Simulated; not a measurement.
A set of 12 reactions (redistribution), with CCSD(T)/CBS values in kJ/mol:

```csv
reaction,ΔE
`[F][GeH2][F]` + `[F][GeH]([Cl])[GeH3]` → `[F][GeH]([F])[GeH3]` + `[F][GeH2][Cl]`,3.6
`CN[SiH2]OC` + `B[SiH2]C=O` → `CN[SiH2]C=O` + `B[SiH2]OC`,19.4
`C[Se]B(C)F` + `C[O][Al]([OH])[Cl]` → `C[Se]B(F)Cl` + `C[O][Al]([CH3])[OH]`,81.6
`B[SiH](F)Cl` + `C[O][In]([CH3])[NH2]` → `B[SiH](C)Cl` + `C[O][In]([NH2])[F]`,67.8
`NC[SiH2]S[SiH3]` + `N[CH2][GeH3]` → `N[SiH2]S[SiH3]` + `NC[CH2][GeH3]`,-119.2
`O[SiH]1CCO1` + `C[CH2][Ge][Cl]` → `Cl[SiH]1CCO1` + `C[CH2][Ge][OH]`,47.1
`[F][AlH][SH]` + `C[SiH](C)CCl` → `[F][Al]([SH])[Cl]` + `C[SiH](C)C`,-227.9
`CB[SiH2]BC` + `B[S][GeH3]` → `BS[SiH2]BC` + `C[BH][GeH3]`,-20.1
`[CH3][GeH]([CH3])[Br]` + `O[Si]Br` → `[CH3][GeH2][Br]` + `CO[Si]Br`,92.0
`B[SiH](F)Cl` + `CC1[SiH2][SiH2]1` → `B[SiH2]Cl` + `C[C@H]1[SiH2][Si@@H]1F`,21.2
`[NH2][SbH2]` + `[OH][GeH]([SiH3])[SH]` → `[NH2][SbH][SH]` + `[OH][GeH2][SiH3]`,2.3
`C#C[SiH2][CH](F)[AlH2]` + `CS[SiH3]` → `C#C[SiH2]S[SiH3]` + `C[CH](F)[AlH2]`,-70.5
```

Isolated molecules relaxed with PBE0-D4/def2-TZVP; ΔE leaves out vibrations. CCSD(T)/CBS adds triple-zeta CCSD(T) − MP2 to the extrapolated MP2 energy (def2 sets, frozen cores). This one scheme is used for every species. Functionals use def2-TZVPP. B3LYP here is the variant with VWN-RPA as its local correlation; programs differ in this. Elements past krypton have def2 core potentials. For Br, Ge, In, Sb, Se outer-core shells are correlated without core-valence functions, which leaves a few kJ/mol of doubt a bond. Scalar relativity is left out up to krypton. One conformer a species, not always the lowest.

Q: Give the mean, mean absolute and largest difference (level minus CCSD(T)/CBS, kJ/mol) for: PBE-D4, r2SCAN-D4, B3LYP-D4, ωB97X-V, ωB97M-V, PBE0, B3LYP, HF/def2-TZVPP, MP2/def2-TZVPP, CCSD(T)/def2-TZVPP, MP2/def2-QZVPP, SCS-MP2/def2-QZVPP, MP2/CBS(def2), CCSD/CBS(def2). (An estimate is asked.)

A: the program gave:
| level | mean | mean absolute | largest |
| --- | --- | --- | --- |
| PBE-D4 | 1.3 | 7.9 | 17.2 |
| r2SCAN-D4 | 0.4 | 4.0 | 7.7 |
| B3LYP-D4 | 0.3 | 3.6 | -11.3 |
| ωB97X-V | 0.2 | 4.0 | -7.8 |
| ωB97M-V | 0.9 | 2.7 | 6.9 |
| PBE0 | 0.7 | 4.0 | 8.0 |
| B3LYP | -0.7 | 3.7 | -12.1 |
| HF/def2-TZVPP | -1.4 | 9.1 | -18.7 |
| MP2/def2-TZVPP | 0.5 | 3.5 | 6.9 |
| CCSD(T)/def2-TZVPP | 1.4 | 2.0 | 9.1 |
| MP2/def2-QZVPP | -0.4 | 3.0 | 6.5 |
| SCS-MP2/def2-QZVPP | -0.9 | 1.7 | -5.6 |
| MP2/CBS(def2) | -0.9 | 3.2 | 7.4 |
| CCSD/CBS(def2) | -0.3 | 1.7 | 3.7 |

The largest T1 diagnostic in the set is 0.016, for `B[SiH2]C=O` (customary mark 0.02).

CCSD(T)/CBS is a level of theory with its own doubt, and the functionals carry their triple-zeta basis error, so these figures describe this set and don't rank the functionals.

Wall times of runs on species here (4 to 15 atoms): PBE-D4/def2-TZVPP single point (47 runs), 0.95 to 8.5 s each on 2 to 4 threads, plus one NVIDIA H100 GPU for 3 of the runs; B3LYP-D4/def2-TZVPP single point (47 runs), 1.4 to 29 s each on 2 to 4 threads, plus one NVIDIA H100 GPU for 3 of the runs; wB97X-V/def2-TZVPP single point (47 runs), 2.5 to 21 s each on 2 to 4 threads, plus one NVIDIA H100 GPU for 3 of the runs; MP2/def2-QZVPP single point (46 runs), 3.7 to 51 s each on 2 to 4 threads, plus one NVIDIA H100 GPU for 6 of the runs; CCSD(T)/def2-TZVPP single point (47 runs), 3.6 s to 13 min each on 2 to 4 threads, plus one NVIDIA H100 GPU for 6 of the runs; CCSD(T)/def2-QZVPP single point, 4.3 min on 2 threads. They ran on various AMD EPYC, Arm Neoverse and Intel Xeon processors (where recorded). Some hosts and some GPUs were shared, and the program was a development build.
